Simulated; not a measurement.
All-electron atom: Cf XLII in [Kr] 4d10 4f11.

Calculated with a radial shooting solver on a logarithmic mesh with Libxc functionals: scalar-relativistic Kohn-Sham, r2SCAN, spin-polarised, spherical densities, finite nucleus; open shells are filled with parallel spins first (spin-orbit coupling, left out, can overturn this in heavy ions); meta-GGA in the generalised Kohn-Sham scheme; Fermi nuclear charge, rms radius 5.84 fm (estimated from 0.836 A^(1/3) + 0.57 fm).

Energy parts (eV):
total: -870283.53
kinetic: 1056694.50
electron-nucleus: -2140312.05
Hartree: 226064.16
exchange-correlation: -12730.14

Orbitals (lengths in bohr, moments of r in powers of bohr; r(90%) holds 90 % of the orbital's charge):
orbital,occ.,eigenvalue (eV),r(90%),<r>,<r^4>
1s up,1,-137197.8,0.0231,0.01240,1.390e-07
1s down,1,-137197.8,0.0231,0.01240,1.390e-07
2s up,1,-27581.52,0.0815,0.05196,0.00001838
2s down,1,-27581.42,0.0815,0.05196,0.00001838
2p up,3,-22664.88,0.0809,0.04933,0.00001792
2p down,3,-22664.74,0.0809,0.04933,0.00001792
3s up,1,-8237.563,0.197,0.1339,0.0006385
3s down,1,-8231.439,0.197,0.1339,0.0006372
3p up,3,-6885.706,0.209,0.1395,0.0007982
3p down,3,-6879.051,0.209,0.1394,0.0007963
3d up,5,-5827.266,0.197,0.1273,0.0006192
3d down,5,-5822.160,0.196,0.1272,0.0006171
4s up,1,-3217.153,0.403,0.2830,0.01148
4s down,1,-3208.773,0.403,0.2833,0.01152
4p up,3,-2761.630,0.437,0.3043,0.01571
4p down,3,-2754.085,0.437,0.3046,0.01577
4d up,5,-2348.943,0.454,0.3099,0.01795
4d down,5,-2341.277,0.454,0.3104,0.01804
4f up,7,-1942.427,0.441,0.2927,0.01557
4f down,4,-1933.151,0.442,0.2933,0.01573

The highest occupied level is 4f down at -1933.2 eV. Summed over all electrons, <r^2> = 3.381 bohr^2, which gives a Langevin (diamagnetic) susceptibility term of -2.68 x 10^-6 cm^3/mol. The electron density at the nucleus is 1.146e+07 e/bohr^3 (large components only). The spin density at the nucleus is -71.0 e/bohr^3 (1s 0.2, 2s -14.2, 3s -245.5, 4s 188.6). The density falls to 0.001 e/bohr^3 at r = 0.96 bohr.

The calculation behind this took 0.18 s of wall time on one thread (processor not recorded).
